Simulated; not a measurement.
Isolated molecules relaxed with PBE0-D4/def2-TZVP; ΔE leaves out vibrations. CBS: MP2 limit from def2 TZ/QZ plus the TZ coupled-cluster correction, frozen cores. This one scheme is used for every species. Functionals use def2-TZVPP. B3LYP here is the variant with VWN-RPA as its local correlation; programs differ in this. HSE06 is defined as in plane-wave codes. Each species was taken in one conformer, which may not be the lowest.

Consider the substitution at a C–C bond: `CC(=O)C=O` + `BNC` → `BN(C)C` + `O=CC=O`.

(1) Is it downhill or uphill in electronic energy at CCSD(T)/CBS, and by how much? (Best estimate.)

(2) What do these levels give: B97M-V, r2SCANh-D4, B3LYP, HSE06, SCS-MP2/def2-TZVPP, MP2/def2-QZVPP? (Best estimate.)

Largest T1 diagnostic among the species: 0.016.

Results:

(1) Computed: Uphill: ΔE = +57.8 kJ/mol.

(2) Computed: B97M-V 64.2, r2SCANh-D4 65.0, B3LYP 61.0, HSE06 63.0, SCS-MP2/def2-TZVPP 54.6, MP2/def2-QZVPP 58.1 kJ/mol.

At CCSD(T), def2-SVP lies −4.2 kJ/mol from the extrapolated value and def2-TZVPP −2.0 kJ/mol. Leaving LDA and LC-ωPBE aside and taking each functional with its dispersion term where it has one, the values, not all of them listed here, spread over 8.0 kJ/mol, from BLYP-D4 to r2SCAN0-D4. In def2-TZVPP, CCSD(T) changes the Hartree–Fock value by −6.0 kJ/mol (the triples alone add −0.7 kJ/mol) and MP2 changes it by −4.7 kJ/mol.

Wall times of runs on species here (6 to 9 atoms): LC-wPBE/def2-TZVPP single point (3 runs), 0.5 to 2.4 s each on 2 to 4 threads; CCSD(T)/def2-QZVPP single point, 2.5 min on 4 threads. They ran on Arm Neoverse V2 or Intel Xeon 6975P-C. The hosts were shared, and the program was a development build.
